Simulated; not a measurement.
Nudged elastic band run: Cl$_{2}$F$_{2}$H$_{5}$NPTa

Input file:

```yaml
crystal:
  periodic: [false, false, false]
  atoms:
    - { symbol: Ta, position_ang: [-0.315814, -0.697428, 0.074173] }
    - { symbol: Cl, position_ang: [1.994497, -0.814866, -0.169084] }
    - { symbol: F, position_ang: [-0.178009, -0.572029, 1.947568] }
    - { symbol: F, position_ang: [-0.594001, -1.048732, -1.754794] }
    - { symbol: Cl, position_ang: [-1.460944, 1.323522, -0.057915] }
    - { symbol: "N", position_ang: [-1.312301, -2.326492, 0.395597] }
    - { symbol: H, position_ang: [-1.504937, -2.686727, 1.313912] }
    - { symbol: H, position_ang: [-1.690377, -2.899237, -0.338751] }
    - { symbol: P, position_ang: [1.949234, 4.080778, -1.785012] }
    - { symbol: H, position_ang: [2.970996, 3.471893, -2.547697] }
    - { symbol: H, position_ang: [0.889232, 3.37196, -2.392625] }
    - { symbol: H, position_ang: [2.073025, 3.208755, -0.680374] }
basis:
  gaussian: { orbitals: def2-SVP }
hamiltonian:
  xc: hf
neb:
  order_check: false
  images: 7
  f_tol: 0.05
  max_iterations: 60
  final_atoms:
    - { symbol: Ta, position_ang: [-0.90827963, 0.49919398, -0.56964926] }
    - { symbol: Cl, position_ang: [3.42944927, -0.80509354, 0.76548497] }
    - { symbol: F, position_ang: [-0.48003888, 1.07922752, 1.17046783] }
    - { symbol: F, position_ang: [-1.06729249, -0.09684659, -2.35082259] }
    - { symbol: Cl, position_ang: [-3.08794615, 1.34862071, -0.49418114] }
    - { symbol: "N", position_ang: [-0.38370003, -1.29781144, -0.06347057] }
    - { symbol: H, position_ang: [-0.05343123, -1.54599114, 0.85355745] }
    - { symbol: H, position_ang: [-0.38084258, -2.08224036, -0.69223162] }
    - { symbol: P, position_ang: [1.12834994, 1.86936682, -1.33035189] }
    - { symbol: H, position_ang: [0.65340237, 2.26937376, -2.59552862] }
    - { symbol: H, position_ang: [0.81942556, 3.05081545, -0.62406493] }
    - { symbol: H, position_ang: [3.15150485, 0.12278184, -0.06421162] }
  initial_path:
    images:
      - { positions_ang: [[-0.315814, -0.697428, 0.074173], [1.994497, -0.814866, -0.169084], [-0.178009, -0.572029, 1.947568], [-0.594001, -1.048732, -1.754794], [-1.460944, 1.323522, -0.057915], [-1.312301, -2.326492, 0.395597], [-1.504937, -2.686727, 1.313912], [-1.690377, -2.899237, -0.338751], [1.949234, 4.080778, -1.785012], [2.970996, 3.471893, -2.547697], [0.889232, 3.37196, -2.392625], [2.073025, 3.208755, -0.680374]] }
      - { positions_ang: [[-0.23676031, -0.5228494, 0.05583953], [2.20097089, -0.60933567, -0.12600181], [-0.13382125, -0.42743347, 1.94338367], [-0.44498587, -0.78769409, -1.79838361], [-1.40556334, 1.52691228, -0.04500557], [-1.25306973, -2.21290413, 0.29800273], [-1.5789981, -2.53120993, 1.17377018], [-1.48715725, -2.82410607, -0.43925206], [1.68324393, 3.65586412, -1.64512095], [2.73366884, 3.13022005, -2.41852102], [0.6287912, 3.25649069, -2.30385415], [2.11428199, 2.75744261, -0.68985895]] }
      - { positions_ang: [[-0.15770662, -0.34827081, 0.03750606], [2.40744477, -0.40380535, -0.08291962], [-0.08963349, -0.28283793, 1.93919933], [-0.29597074, -0.52665618, -1.84197321], [-1.35018267, 1.73030256, -0.03209614], [-1.19383845, -2.09931625, 0.20040847], [-1.65305921, -2.37569285, 1.03362836], [-1.28393751, -2.74897514, -0.53975312], [1.41725386, 3.23095024, -1.5052299], [2.49634168, 2.78854711, -2.28934504], [0.3683504, 3.14102138, -2.21508329], [2.15553899, 2.30613023, -0.6993439]] }
      - { positions_ang: [[-0.07865293, -0.17369221, 0.01917259], [2.61391866, -0.19827502, -0.03983744], [-0.04544574, -0.1382424, 1.935015], [-0.14695562, -0.26561828, -1.88556282], [-1.29480201, 1.93369284, -0.01918672], [-1.13460718, -1.98572838, 0.1028142], [-1.72712031, -2.22017578, 0.89348654], [-1.08071776, -2.67384421, -0.64025418], [1.15126378, 2.80603636, -1.36533884], [2.25901453, 2.44687416, -2.16016905], [0.1079096, 3.02555208, -2.12631244], [2.19679598, 1.85481784, -0.70882885]] }
      - { positions_ang: [[0.00040076, 0.00088638, 0.00083912], [2.82039254, 0.00725531, 0.00324475], [-0.00125799, 0.00635313, 1.93083067], [0.00205951, -0.00458037, -1.92915242], [-1.23942135, 2.13708312, -0.00627729], [-1.07537591, -1.87214051, 0.00521993], [-1.80118142, -2.06465871, 0.75334472], [-0.87749802, -2.59871328, -0.74075524], [0.88527371, 2.38112248, -1.22544779], [2.02168737, 2.10520121, -2.03099307], [-0.1525312, 2.91008277, -2.03754158], [2.23805297, 1.40350546, -0.7183138]] }
      - { positions_ang: [[-0.22676933, 0.12546328, -0.14178297], [2.97265673, -0.19583191, 0.19380481], [-0.12095321, 0.27457173, 1.74073996], [-0.26527849, -0.02764692, -2.03456996], [-1.70155255, 1.93996752, -0.12825325], [-0.90245694, -1.72855824, -0.01195269], [-1.36424387, -1.93499182, 0.7783979], [-0.75333416, -2.46959505, -0.72862434], [0.94604277, 2.25318357, -1.25167382], [1.67961612, 2.14624435, -2.17212696], [0.09045799, 2.94526594, -1.68417242], [2.46641594, 1.08332455, -0.55478826]] }
      - { positions_ang: [[-0.45393943, 0.25004018, -0.28440507], [3.12492091, -0.39891912, 0.38436486], [-0.24064843, 0.54279033, 1.55064925], [-0.53261649, -0.05071348, -2.13998751], [-2.16368375, 1.74285192, -0.25022921], [-0.72953797, -1.58497598, -0.02912532], [-0.92730633, -1.80532493, 0.80345108], [-0.6291703, -2.34047682, -0.71649343], [1.00681183, 2.12524465, -1.27789984], [1.33754487, 2.18728748, -2.31326085], [0.33344718, 2.98044911, -1.33080326], [2.69477891, 0.76314365, -0.39126271]] }
      - { positions_ang: [[-0.68110953, 0.37461708, -0.42702717], [3.27718509, -0.60200633, 0.57492492], [-0.36034366, 0.81100892, 1.36055854], [-0.79995449, -0.07378003, -2.24540505], [-2.62581495, 1.54573632, -0.37220517], [-0.556619, -1.44139371, -0.04629795], [-0.49036878, -1.67565803, 0.82850426], [-0.50500644, -2.21135859, -0.70436253], [1.06758088, 1.99730574, -1.30412587], [0.99547362, 2.22833062, -2.45439473], [0.57643637, 3.01563228, -0.9774341], [2.92314188, 0.44296274, -0.22773716]] }
      - { positions_ang: [[-0.90827963, 0.49919398, -0.56964926], [3.42944927, -0.80509354, 0.76548497], [-0.48003888, 1.07922752, 1.17046783], [-1.06729249, -0.09684659, -2.35082259], [-3.08794615, 1.34862071, -0.49418114], [-0.38370003, -1.29781144, -0.06347057], [-0.05343123, -1.54599114, 0.85355745], [-0.38084258, -2.08224036, -0.69223162], [1.12834994, 1.86936682, -1.33035189], [0.65340237, 2.26937376, -2.59552862], [0.81942556, 3.05081545, -0.62406493], [3.15150485, 0.12278184, -0.06421162]] }
```

Run as:

```bash
$ dft run input.yaml --threads 4 --pin off --max-ram 5120MiB --backend cpu --events-out ev --progress --plain --runs-dir out
```

Output, in part (warnings, iteration lines):

```
NEB end point (image 0): max|allowed force component| = 6.120e-3 eV/Å (the criterion of neb.relax_end_points is 1.000e-2)
NEB end point (image 8): max|allowed force component| = 2.490e-2 eV/Å (the criterion of neb.relax_end_points is 1.000e-2)
NEB iter   1: max|band force component| = 1.684e1 eV/Å  barrier→ = 8.3060 eV  barrier← = 7.0015 eV  Δτ_max = 0.2000 Å  (469 SCF iters)
NEB iter   2: max|band force component| = 6.137e0 eV/Å  barrier→ = 5.5814 eV  barrier← = 4.2768 eV  Δτ_max = 0.2000 Å  (320 SCF iters)
NEB iter   3: max|band force component| = 4.611e0 eV/Å  barrier→ = 4.2903 eV  barrier← = 2.9858 eV  Δτ_max = 0.2000 Å  (314 SCF iters)
NEB iter   4: max|band force component| = 1.294e0 eV/Å  barrier→ = 3.5785 eV  barrier← = 2.2740 eV  Δτ_max = 0.2000 Å  (297 SCF iters)
NEB iter   5: max|band force component| = 6.737e-1 eV/Å  barrier→ = 3.3143 eV  barrier← = 2.0098 eV  Δτ_max = 0.2000 Å  (290 SCF iters)
NEB iter   6: max|band force component| = 5.828e-1 eV/Å  barrier→ = 3.1413 eV  barrier← = 1.8368 eV  Δτ_max = 0.1958 Å  (291 SCF iters)
NEB iter   7: max|band force component| = 7.750e-1 eV/Å  barrier→ = 3.1285 eV  barrier← = 1.8240 eV  Δτ_max = 0.1022 Å  (290 SCF iters)
NEB iter   8: max|band force component| = 4.991e-1 eV/Å  barrier→ = 3.0224 eV  barrier← = 1.7179 eV  CI = image 4  Δτ_max = 0.1013 Å  (293 SCF iters)
NEB iter   9: max|band force component| = 3.765e-1 eV/Å  barrier→ = 2.9759 eV  barrier← = 1.6714 eV  CI = image 4  Δτ_max = 0.1012 Å  (291 SCF iters)
NEB iter  10: max|band force component| = 2.900e-1 eV/Å  barrier→ = 2.9429 eV  barrier← = 1.6384 eV  CI = image 4  Δτ_max = 0.1010 Å  (291 SCF iters)
NEB iter  11: max|band force component| = 3.063e-1 eV/Å  barrier→ = 2.9146 eV  barrier← = 1.6100 eV  CI = image 4  Δτ_max = 0.1013 Å  (293 SCF iters)
NEB iter  12: max|band force component| = 2.503e-1 eV/Å  barrier→ = 2.8913 eV  barrier← = 1.5868 eV  CI = image 4  Δτ_max = 0.1017 Å  (295 SCF iters)
NEB iter  13: max|band force component| = 2.183e-1 eV/Å  barrier→ = 2.8650 eV  barrier← = 1.5605 eV  CI = image 4  Δτ_max = 0.1005 Å  (294 SCF iters)
NEB iter  14: max|band force component| = 2.122e-1 eV/Å  barrier→ = 2.8370 eV  barrier← = 1.5325 eV  CI = image 4  Δτ_max = 0.1004 Å  (296 SCF iters)
NEB iter  15: max|band force component| = 2.169e-1 eV/Å  barrier→ = 2.8089 eV  barrier← = 1.5044 eV  CI = image 4  Δτ_max = 0.0995 Å  (295 SCF iters)
NEB iter  16: max|band force component| = 1.958e-1 eV/Å  barrier→ = 2.7823 eV  barrier← = 1.4778 eV  CI = image 4  Δτ_max = 0.0995 Å  (298 SCF iters)
NEB iter  17: max|band force component| = 1.622e-1 eV/Å  barrier→ = 2.7573 eV  barrier← = 1.4528 eV  CI = image 4  Δτ_max = 0.1010 Å  (295 SCF iters)
NEB iter  18: max|band force component| = 1.528e-1 eV/Å  barrier→ = 2.7334 eV  barrier← = 1.4289 eV  CI = image 4  Δτ_max = 0.1008 Å  (298 SCF iters)
NEB iter  19: max|band force component| = 2.297e-1 eV/Å  barrier→ = 2.7095 eV  barrier← = 1.4050 eV  CI = image 4  Δτ_max = 0.0502 Å  (295 SCF iters)
NEB iter  20: max|band force component| = 1.738e-1 eV/Å  barrier→ = 2.6971 eV  barrier← = 1.3926 eV  CI = image 4  Δτ_max = 0.0502 Å  (296 SCF iters)
NEB iter  21: max|band force component| = 1.452e-1 eV/Å  barrier→ = 2.6847 eV  barrier← = 1.3802 eV  CI = image 4  Δτ_max = 0.0501 Å  (294 SCF iters)
NEB iter  22: max|band force component| = 1.513e-1 eV/Å  barrier→ = 2.6716 eV  barrier← = 1.3671 eV  CI = image 4  Δτ_max = 0.0501 Å  (295 SCF iters)
NEB iter  23: max|band force component| = 1.578e-1 eV/Å  barrier→ = 2.6587 eV  barrier← = 1.3542 eV  CI = image 4  Δτ_max = 0.0501 Å  (293 SCF iters)
NEB iter  24: max|band force component| = 1.558e-1 eV/Å  barrier→ = 2.6454 eV  barrier← = 1.3409 eV  CI = image 4  Δτ_max = 0.0501 Å  (298 SCF iters)
NEB iter  25: max|band force component| = 1.483e-1 eV/Å  barrier→ = 2.6320 eV  barrier← = 1.3275 eV  CI = image 4  Δτ_max = 0.0501 Å  (295 SCF iters)
NEB iter  26: max|band force component| = 1.607e-1 eV/Å  barrier→ = 2.6186 eV  barrier← = 1.3141 eV  CI = image 4  Δτ_max = 0.0250 Å  (294 SCF iters)
NEB iter  27: max|band force component| = 1.521e-1 eV/Å  barrier→ = 2.6120 eV  barrier← = 1.3075 eV  CI = image 4  Δτ_max = 0.0250 Å  (301 SCF iters)
NEB iter  28: max|band force component| = 1.523e-1 eV/Å  barrier→ = 2.6054 eV  barrier← = 1.3009 eV  CI = image 4  Δτ_max = 0.0250 Å  (300 SCF iters)
NEB iter  29: max|band force component| = 1.572e-1 eV/Å  barrier→ = 2.5990 eV  barrier← = 1.2944 eV  CI = image 4  Δτ_max = 0.0250 Å  (300 SCF iters)
NEB iter  30: max|band force component| = 1.591e-1 eV/Å  barrier→ = 2.5926 eV  barrier← = 1.2881 eV  CI = image 4  Δτ_max = 0.0500 Å  (303 SCF iters)
NEB iter  31: max|band force component| = 1.493e-1 eV/Å  barrier→ = 2.5807 eV  barrier← = 1.2762 eV  CI = image 4  Δτ_max = 0.0501 Å  (294 SCF iters)
NEB iter  32: max|band force component| = 1.712e-1 eV/Å  barrier→ = 2.5698 eV  barrier← = 1.2653 eV  CI = image 4  Δτ_max = 0.0250 Å  (296 SCF iters)
NEB iter  33: max|band force component| = 1.633e-1 eV/Å  barrier→ = 2.5650 eV  barrier← = 1.2605 eV  CI = image 4  Δτ_max = 0.0250 Å  (302 SCF iters)
NEB iter  34: max|band force component| = 1.641e-1 eV/Å  barrier→ = 2.5605 eV  barrier← = 1.2560 eV  CI = image 4  Δτ_max = 0.0250 Å  (302 SCF iters)
NEB iter  35: max|band force component| = 1.285e-1 eV/Å  barrier→ = 2.5564 eV  barrier← = 1.2518 eV  CI = image 4  Δτ_max = 0.0250 Å  (301 SCF iters)
NEB iter  36: max|band force component| = 1.157e-1 eV/Å  barrier→ = 2.5527 eV  barrier← = 1.2482 eV  CI = image 4  Δτ_max = 0.0250 Å  (301 SCF iters)
NEB iter  37: max|band force component| = 1.133e-1 eV/Å  barrier→ = 2.5495 eV  barrier← = 1.2450 eV  CI = image 4  Δτ_max = 0.0501 Å  (303 SCF iters)
NEB iter  38: max|band force component| = 1.065e-1 eV/Å  barrier→ = 2.5447 eV  barrier← = 1.2402 eV  CI = image 4  Δτ_max = 0.0501 Å  (296 SCF iters)
NEB iter  39: max|band force component| = 1.536e-1 eV/Å  barrier→ = 2.5421 eV  barrier← = 1.2376 eV  CI = image 4  Δτ_max = 0.0250 Å  (296 SCF iters)
NEB iter  40: max|band force component| = 1.273e-1 eV/Å  barrier→ = 2.5415 eV  barrier← = 1.2370 eV  CI = image 4  Δτ_max = 0.0250 Å  (303 SCF iters)
NEB iter  41: max|band force component| = 1.205e-1 eV/Å  barrier→ = 2.5413 eV  barrier← = 1.2368 eV  CI = image 4  Δτ_max = 0.0250 Å  (303 SCF iters)
NEB iter  42: max|band force component| = 8.654e-2 eV/Å  barrier→ = 2.5411 eV  barrier← = 1.2366 eV  CI = image 4  Δτ_max = 0.0250 Å  (304 SCF iters)
NEB iter  43: max|band force component| = 8.482e-2 eV/Å  barrier→ = 2.5410 eV  barrier← = 1.2365 eV  CI = image 4  Δτ_max = 0.0500 Å  (301 SCF iters)
NEB iter  44: max|band force component| = 9.403e-2 eV/Å  barrier→ = 2.5409 eV  barrier← = 1.2364 eV  CI = image 4  Δτ_max = 0.0501 Å  (297 SCF iters)
NEB iter  45: max|band force component| = 9.188e-2 eV/Å  barrier→ = 2.5409 eV  barrier← = 1.2364 eV  CI = image 4  Δτ_max = 0.0500 Å  (286 SCF iters)
NEB iter  46: max|band force component| = 1.023e-1 eV/Å  barrier→ = 2.5409 eV  barrier← = 1.2364 eV  CI = image 4  Δτ_max = 0.0250 Å  (284 SCF iters)
NEB iter  47: max|band force component| = 1.264e-1 eV/Å  barrier→ = 2.5409 eV  barrier← = 1.2364 eV  CI = image 4  Δτ_max = 0.0125 Å  (287 SCF iters)
NEB iter  48: max|band force component| = 1.157e-1 eV/Å  barrier→ = 2.5409 eV  barrier← = 1.2364 eV  CI = image 4  Δτ_max = 0.0125 Å  (286 SCF iters)
NEB iter  49: max|band force component| = 1.330e-1 eV/Å  barrier→ = 2.5409 eV  barrier← = 1.2364 eV  CI = image 4  Δτ_max = 0.0125 Å  (284 SCF iters)
NEB iter  50: max|band force component| = 1.449e-1 eV/Å  barrier→ = 2.5409 eV  barrier← = 1.2364 eV  CI = image 4  Δτ_max = 0.0250 Å  (285 SCF iters)
NEB iter  51: max|band force component| = 1.544e-1 eV/Å  barrier→ = 2.5409 eV  barrier← = 1.2364 eV  CI = image 4  Δτ_max = 0.0500 Å  (285 SCF iters)
NEB iter  52: max|band force component| = 1.648e-1 eV/Å  barrier→ = 2.5409 eV  barrier← = 1.2364 eV  CI = image 4  Δτ_max = 0.1006 Å  (280 SCF iters)
NEB iter  53: max|band force component| = 2.028e-1 eV/Å  barrier→ = 2.5409 eV  barrier← = 1.2364 eV  CI = image 4  Δτ_max = 0.1005 Å  (279 SCF iters)
NEB iter  54: max|band force component| = 2.637e-1 eV/Å  barrier→ = 2.5409 eV  barrier← = 1.2364 eV  CI = image 4  Δτ_max = 0.0501 Å  (275 SCF iters)
NEB iter  55: max|band force component| = 3.294e-1 eV/Å  barrier→ = 2.5409 eV  barrier← = 1.2364 eV  CI = image 4  Δτ_max = 0.0501 Å  (279 SCF iters)
NEB iter  56: max|band force component| = 4.170e-1 eV/Å  barrier→ = 2.5409 eV  barrier← = 1.2364 eV  CI = image 4  Δτ_max = 0.0999 Å  (285 SCF iters)
NEB iter  57: max|band force component| = 4.788e-1 eV/Å  barrier→ = 2.5409 eV  barrier← = 1.2364 eV  CI = image 4  Δτ_max = 0.1921 Å  (280 SCF iters)
NEB iter  58: max|band force component| = 6.471e-1 eV/Å  barrier→ = 2.5409 eV  barrier← = 1.2364 eV  CI = image 4  Δτ_max = 0.1979 Å  (276 SCF iters)
NEB iter  59: max|band force component| = 7.978e-1 eV/Å  barrier→ = 2.5409 eV  barrier← = 1.2364 eV  CI = image 4  Δτ_max = 0.1954 Å  (275 SCF iters)
NEB iter  60: max|band force component| = 7.837e-1 eV/Å  barrier→ = 2.5409 eV  barrier← = 1.2364 eV  CI = image 4  Δτ_max = 0.1948 Å  (276 SCF iters)
Error: NEB band did not converge after 60 iterations: max|band force component| = 7.84e-1 eV/Å (threshold 5.0e-2); raise `neb.max_iterations` in a new run, which can start from the last band evaluated (`neb.initial_path`, with `crystal.atoms` and `neb.final_atoms` set to its first and last images), …
```

The run ended unconverged. The band didn't meet its force threshold, so its energies are provisional: the largest band force was still 0.78 eV/Å, and over the last iterations the top stayed at 2.54 eV. Neighbouring images lie up to 3.0 Å apart, so the band is torn or far too coarse. Inner images lie below an end point, which means an intermediate or an end that isn't the lowest structure nearby. The orbitals stay closed-shell, which can raise the energy where a bond breaks towards radicals; this wasn't checked here.

Final band (atoms are numbered from 1 in the order of the input):

| image | path coordinate (Å) | energy (eV) | Ta1–Cl2 (Å) | P9–H12 (Å) | Ta1–P9 (Å) |
| --- | --- | --- | --- | --- | --- |
| 0 | 0.00 | 0.00 | 2.33 | 1.41 | 5.61 |
| 1 | 2.34 | 0.00 | 2.33 | 1.41 | 5.52 |
| 2 | 4.67 | 0.04 | 2.33 | 1.41 | 4.62 |
| 3 | 7.02 | -0.05 | 2.38 | 1.37 | 3.17 |
| 4 | 9.32 | 2.54 | 2.80 | 1.90 | 2.70 |
| 5 | 12.32 | 1.38 | 4.77 | 3.40 | 2.57 |
| 6 | 15.32 | 1.31 | 4.67 | 4.43 | 2.56 |
| 7 | 18.33 | 1.44 | 4.57 | 3.35 | 2.58 |
| 8 | 21.33 | 1.30 | 4.72 | 2.96 | 2.57 |

Run time: 18 min on 4 threads of Arm Neoverse V1, on a shared host, peak memory 0.49 GiB.
